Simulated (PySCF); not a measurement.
## A survey of 29Si NMR shifts

Gas phase, fast rotation and ring inversion assumed for equivalent nuclei, one computed conformer, relativity neglected. GIAO PBE0/pcSseg-1 shieldings; geometry: GFN2-xTB; PySCF 2.14.0 with density-fitted response routines.

Shieldings were converted by a linear fit to measured shifts: 29Si (scatter 8.9 ppm rms, 25.8 ppm with the 6 outliers that the fit left out vs TMS, solution or neat liquid). A few per cent of atoms miss by over 2 rms, more outside the fitted compound classes.

**Question.** Give the 29Si shifts of `CS[Si]([SiH3])([SiH3])C(C)=O`, `CO[SiH2]SC[SiH3]`, `O=C[C@H](S)C[SiH2][SiH2][SiH3]`, `[SiH3]CSCO[SiH3]`, `P[Si@H]1CCCCN[SiH2]1`, `[SiH3]OCC[SiH2]S`, `CC[Si@](C)(O)[SiH2]N`, `[H]/N=C\CN[Si@@H](N)F`.

**Answer.** 
```tsv
compound	environment	δ (ppm)
[CH3:1][S:2][Si:3]([SiH3:4])([SiH3:5])[C:6]([CH3:7])=[O:8]	Si3: silicon bonded to C, S, 2 Si	-42.9
[CH3:1][S:2][Si:3]([SiH3:4])([SiH3:5])[C:6]([CH3:7])=[O:8]	Si4/5: silicon bonded to Si, 3 H (×2)	-87.9
[CH3:1][O:2][SiH2:3][S:4][CH2:5][SiH3:6]	Si3: silicon bonded to O, S, 2 H	-20.7
[CH3:1][O:2][SiH2:3][S:4][CH2:5][SiH3:6]	Si6: silicon bonded to C, 3 H	-67.8
[O:1]=[CH:2][C@H:3]([SH:4])[CH2:5][SiH2:6][SiH2:7][SiH3:8]	Si6: silicon bonded to C, Si, 2 H	-65.8
[O:1]=[CH:2][C@H:3]([SH:4])[CH2:5][SiH2:6][SiH2:7][SiH3:8]	Si8: silicon bonded to Si, 3 H	-102.0
[O:1]=[CH:2][C@H:3]([SH:4])[CH2:5][SiH2:6][SiH2:7][SiH3:8]	Si7: silicon bonded to 2 Si, 2 H	-109.2
[SiH3:1][CH2:2][S:3][CH2:4][O:5][SiH3:6]	Si6: silicon bonded to O, 3 H	-40.0
[SiH3:1][CH2:2][S:3][CH2:4][O:5][SiH3:6]	Si1: silicon bonded to C, 3 H	-61.3
[PH2:1][Si@H:2]1[CH2:3][CH2:4][CH2:5][CH2:6][NH:7][SiH2:8]1	Si8: silicon bonded to N, Si, 2 H, in a 7-membered ring	-44.8
[PH2:1][Si@H:2]1[CH2:3][CH2:4][CH2:5][CH2:6][NH:7][SiH2:8]1	Si2: silicon bonded to C, P, Si, H, in a 7-membered ring	-53.0
[SiH3:1][O:2][CH2:3][CH2:4][SiH2:5][SH:6]	Si5: silicon bonded to C, S, 2 H	-33.6
[SiH3:1][O:2][CH2:3][CH2:4][SiH2:5][SH:6]	Si1: silicon bonded to O, 3 H	-37.1
[CH3:1][CH2:2][Si@:3]([CH3:4])([OH:5])[SiH2:6][NH2:7]	Si3: silicon bonded to 2 C, O, Si	4.0
[CH3:1][CH2:2][Si@:3]([CH3:4])([OH:5])[SiH2:6][NH2:7]	Si6: silicon bonded to N, Si, 2 H	-55.0
[H]/N=C\CN[Si@@H](N)F	silicon bonded to F, 2 N, H	-35.7
```

Time and hardware: 8 timed runs behind this (PBE0/pcSseg-1 NMR shielding; inputs of 15 to 22 atoms) took 25 to 98 s of wall time each (median 50 s), on one thread of various Arm Neoverse processors. The hosts were shared, so the times are rough.
